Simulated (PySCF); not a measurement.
Match each property card to its molecule.

Structures:
1. `C(C)C[C@@H]1C[C@@H]1[SeH]`
2. `[BH3-][AsH2+]C(C)C`
3. `[H][Ge]([H])([C]#C)[C]#C`

Card P (geometry PBE0-D3(BJ)/def2-SVP):
- Rotational constants A, B, C: 5.179, 2.057, 1.614 GHz
- Static isotropic polarisability (CAM-B3LYP/def2-SVPD): 88.5 au
- Dipole moment (CAM-B3LYP/def2-SVPD): 4.81 D
- HOMO energy (CAM-B3LYP/def2-SVPD): -9.44 eV
- 13C chemical shifts (computed TMS as zero) by class (GIAO PBE0/pcSseg-1): 27.9 (1 C), 22.6 (2 C) ppm
- Vertical ionisation energy (ΔSCF CAM-B3LYP/def2-SVPD): 10.18 eV

Card Q (geometry PBE0-D3(BJ)/def2-SVP):
* Rotational constants A, B, C: 6.175, 2.119, 1.610 GHz
* Static isotropic polarisability (CAM-B3LYP/def2-SVPD): 72.3 au
* Lowest triplet excitation (Tamm–Dancoff) (TDA CAM-B3LYP/def2-SVPD): 4.98 eV
* Point group: C2v
* Lowest singlet excitation (TDDFT CAM-B3LYP/def2-SVPD): 6.08 eV (204 nm, f = 0.000)
* Strongest line among the 15 lowest singlet transitions (TDDFT CAM-B3LYP/def2-SVPD): S15 at 8.25 eV (150 nm, f = 0.196)

Card R (geometry PBE0-D3(BJ)/def2-SVP):
- Rotational constants A, B, C: 2.441, 0.971, 0.751 GHz
- Static isotropic polarisability (B3LYP/def2-SVPD): 100.1 au
- Strongest line among the 10 lowest singlet transitions (TDDFT B3LYP/def2-SVPD): S6 at 6.87 eV (180 nm, f = 0.059)
- HOMO energy (B3LYP/def2-SVPD): -6.24 eV
- 13C chemical shifts (computed TMS as zero) by class (GIAO B3LYP/pcSseg-1): 36.1 (1 C), 27.4 (1 C), 20.5 (1 C), 18.1 (1 C), 16.9 (1 C), 13.4 (1 C) ppm

All species are isolated and taken at one optimised geometry, non-relativistic unless stated. Electronic properties by PySCF. NMR classes are plain means over equivalent atoms (diastereotopic ones count apart unless rotation or inversion swaps them), as if these changed places fast.

Which card belongs to which structure?

P = 2, Q = 3, R = 1. What ties each card to its structure:
- 1 (card R), C6H12Se, monoisotopic mass 164.0 u, 7 heavy atoms: 6 C in 6 classes; the least shielded carbon (36.1 ppm) is a chain CH2 carbon; an asymmetric top with C = 0.751 GHz, the lowest such constant on the cards; polarisability 100.1 au for 82 electrons. NMR values of atoms bound to Se lack the spin–orbit term that these neighbours bring.
- 2 (card P), C3H12AsB, monoisotopic mass 134.0 u, 5 heavy atoms: 3 C in 2 classes; the least shielded carbon (27.9 ppm) is an sp3 CH carbon; an asymmetric top with C = 1.614 GHz, the highest such constant on the cards; polarisability 88.5 au for 68 electrons; dipole 4.81 D. NMR values of atoms bound to As lack the spin–orbit term that these neighbours bring.
- 3 (card Q), C4H4Ge, monoisotopic mass 126.0 u, 5 heavy atoms: point group C2v; an asymmetric top with C = 1.610 GHz; polarisability 72.3 au for 60 electrons.

Wall-clock times: PBE0/pcSseg-1 NMR shielding (17 atoms), 19 s; B3LYP/pcSseg-1 NMR shielding (19 atoms), 32 s; PBE0-D3(BJ)/def2-SVP geometry optimisation (3 runs, 9 to 19 atoms), 27 to 69 s each; TDDFT CAM-B3LYP/def2-SVPD (2 runs, 9 to 17 atoms), 26 s to 3.3 min each; TDDFT B3LYP/def2-SVPD (19 atoms), 2 min. They ran on one thread of Arm Neoverse V2 (where recorded). This isn't a like-for-like benchmark. Some hosts were shared with other jobs, which can slow a run.
